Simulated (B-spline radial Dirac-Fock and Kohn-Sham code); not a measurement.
**At³⁺: photoemission with 165 eV photons**

System: astatine as At³⁺ in the configuration [Xe] 4f14 5d10 6s2 6p2.

Input file task.json (cfg lists n, l and occupation; rrms is the nuclear radius in fm):

```json
{"items": [{
  "Z": 85,
  "q": 3,
  "cfg": [[1, 0, 2], [2, 0, 2], [2, 1, 6], [3, 0, 2], [3, 1, 6], [3, 2, 10], [4, 0, 2], [4, 1, 6], [4, 2, 10], [4, 3, 14], [5, 0, 2], [5, 1, 6], [5, 2, 10], [6, 0, 2], [6, 1, 2]],
  "A": 210,
  "rrms": 5.5391,
  "do": ["binding", "quiet", "photo"],
  "hv": [28.1, 33.8, 38.9, 42.0, 48.8, 70.5, 120.0, 165.0, 202.0, 431.0, 1150.0, 1220.0, 2030.0, 3860.0, 5910.0, 7370.0, 8830.0, 8890.0, 9430.0, 10100.0, 14700.0, 20900.0, 135000.0, 147000.0]
}]}
```

Launch: `python xray_run.py task.json out`

These are calculated numbers from an atomic code on a B-spline grid; the model is independent-particle photoionisation in a Dirac-Hartree-Slater potential with a Latter tail, all multipoles, thresholds from Dirac-Fock ΔSCF. The asymmetry parameter β is from the dipole term alone. Kinetic energies are from the vacuum level. Open shells are spread statistically over j, without multiplet splitting.

The last column is dσ/dΩ = σ/(4π) · [1 + β P₂(cos θ)] at θ = 0° from the polarisation vector of linearly polarised light.

| subshell | electrons | binding (eV) | kinetic (eV) | σ (kb) | β | dσ/dΩ (kb/sr) |
| --- | --- | --- | --- | --- | --- | --- |
| O3 (5p3/2) | 4 | 156.7 | 8.32 | 402 | 0.19 | 37.9 |
| O4 (5d3/2) | 4 | 79.76 | 85.24 | 252 | 1.90 | 58.1 |
| O5 (5d5/2) | 6 | 75.82 | 89.18 | 284 | 1.76 | 62.5 |
| P1 (6s) | 2 | 51.31 | 113.7 | 29.9 | 1.22 | 5.28 |
| P2 (6p1/2) | 0.67 | 39.49 | 125.5 | 9.60 | 0.29 | 0.984 |
| P3 (6p3/2) | 1.33 | 35.26 | 129.7 | 20.7 | -0.22 | 1.28 |

Branching ratios of the spin-orbit partners (statistical value in brackets): 5d 1.13 (1.50), 6p 2.15 (2.00).

At such low photon energies correlation between channels can change these cross sections by tens of per cent.

Run: 5.8 s of CPU time on 1 thread of Neoverse-V1 (shared host), peak memory 0.49 GiB.
